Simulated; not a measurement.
All-electron atom: Ac3+ in [Xe] 4f14 5d10 6s1 6p6 5f1 (not the ground configuration). Method: scalar-relativistic Kohn-Sham, SCAN, spin-unpolarised, spherical densities, finite nucleus; meta-GGA in the generalised Kohn-Sham scheme; Fermi nuclear charge, rms radius 5.6697 fm; computed with a radial shooting solver on a logarithmic mesh with Libxc functionals.

Radial electron density D(r) = 4 pi r^2 rho(r):

r (bohr),D(r) (e/bohr)
0.001683,36.30
0.002299,52.21
0.003141,72.06
0.004291,94.10
0.005909,114.6
0.008073,126.2
0.01103,125.0
0.01507,115.3
0.02058,114.0
0.02812,136.8
0.03842,168.3
0.05291,165.7
0.07228,138.4
0.09875,150.2
0.1349,162.1
0.1843,112.6
0.2518,104.9
0.344,111.8
0.4737,59.34
0.6471,36.49
0.8841,27.36
1.208,13.16
1.65,7.475
2.254,3.658
3.08,0.7796
4.241,0.05262
5.794,0.001389

D(r) has 4 maxima, at r = 0.00918, 0.0444, 0.124, 0.310 bohr, and minima at 0.0183, 0.0783, 0.220 bohr, inside which lie 1.86, 10.86, 30.07 electrons.

The calculation behind this took 0.17 s of wall time on one thread (processor not recorded).
